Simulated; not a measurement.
Reactions of AlH$_{6}$NSiTe (`[SiH3][NH][AlH][TeH]`).

Calculated with an electronic-structure code (gas phase, PBE0-D4/def2-TZVP geometries, no zero-point term in ΔE). CCSD(T)/CBS is the MP2 limit (def2-TZVPP, def2-QZVPP) plus CCSD(T) − MP2 in def2-TZVPP, frozen cores. This one scheme is used for every species. DFT in def2-TZVPP. def2 core potentials past Kr. For Se, Te outer-core shells are correlated without core-valence functions, which leaves a few kJ/mol of doubt a bond. Scalar relativity is left out up to krypton. One conformer a species, not always the lowest.

| reaction | CCSD(T)/CBS(def2) (eV) |
| --- | --- |
| `[SiH3][NH][AlH][TeH]` + `C=O` → `O=C[TeH]` + `[AlH2][NH][SiH3]` | 1.30 |
| `[SiH3][NH][AlH][TeH]` + `F[SiH3]` → `F[SiH2][AlH][NH][SiH3]` + H₂Te | 1.36 |
| `[SiH3][NH][AlH][TeH]` + `[SiH3][SeH]` → `[SeH][SiH2][TeH]` + `[AlH2][NH][SiH3]` | ? |
| `[SiH3][NH][AlH][TeH]` + `C[SiH](O)F` → `C[Si](O)(F)[TeH]` + `[AlH2][NH][SiH3]` | 0.61 |
| `[SiH3][NH][AlH][TeH]` + `CC(O)O` → `CC(O)(O)[TeH]` + `[AlH2][NH][SiH3]` | 1.75 |

**Question.** Fill in the missing values. (Estimate.)

**Answer.** The program gave: `[SiH3][NH][AlH][TeH]` + `[SiH3][SeH]` → `[SeH][SiH2][TeH]` + `[AlH2][NH][SiH3]`: +0.61 eV.

Largest T1 diagnostic: 0.016, for `O=C[TeH]`.

Wall-clock times of runs on species here (3 to 12 atoms): PBE0-D4/def2-TZVPP single point (13 runs), 0.25 to 3.6 s each; CCSD(T)/def2-TZVPP single point (13 runs), 0.75 s to 6.5 min each. They ran on 2 to 4 threads of various AMD EPYC, Arm Neoverse and Intel Xeon processors (where recorded). Some hosts were shared, so the times are rough. The program was a development build.
